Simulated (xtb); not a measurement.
P$_{2}$, singlet, at a GFN2-xTB geometry; GFN2-xTB (xtb).

This input is right and runs as meant.

Here is a job for xtb.
```
$ xtb mol.xyz --gfn 2 --chrg 0 --uhf 0 --json

# file mol.xyz
2

P     -0.00000000    -0.00000000    -0.96048449
P      0.00000000     0.00000000     0.96048449
```

It converges to -5.00612 Eh.

Edit:
```diff
-$ xtb mol.xyz --gfn 2 --chrg 0 --uhf 0 --json
+$ xtb mol.xyz --gfn 3 --chrg 0 --uhf 0 --json
```

Q: Predict the outcome of the edited job.

A: --gfn 3 names no method. The program accepts it and gives the same energy as the correct input, -5.00612 Eh, so here the slip does no harm.

Edit:
```diff
-$ xtb mol.xyz --gfn 2 --chrg 0 --uhf 0 --json
+$ xtb mol.xyz --gfn 2 --chrg 0 --uhf 1 --json
```

Q: Predict the outcome of the edited job.

A: --uhf was given the multiplicity, not the number of unpaired electrons. The program accepts it and gives the same energy as the correct input, -5.00612 Eh, so here the slip does no harm.

Edit:
```diff
-$ xtb mol.xyz --gfn 2 --chrg 0 --uhf 0 --json
+$ xtb mol.xyz --gfn 2 --json
+# file .CHRG
+1
+
```

Q: Predict the outcome of the edited job.

A: A .CHRG file left from another job sets the charge, as no --chrg was typed. The run ends without an error, but with the wrong result: -4.50544 Eh against -5.00612 Eh for the correct input (314.2 kcal/mol). Signs: gap 2.90 eV in place of 2.49 eV; gradient norm 0.058 Eh/bohr in place of 0.000 Eh/bohr.

Edit:
```diff
-$ xtb mol.xyz --gfn 2 --chrg 0 --uhf 0 --json
+$ xtb mol.xyz --gfn 2 --chrg 0 --uhf 0 --solvent --json
```

Q: Predict the outcome of the edited job.

A: An option is misspelt. The program ignores the option; the run is otherwise unchanged.
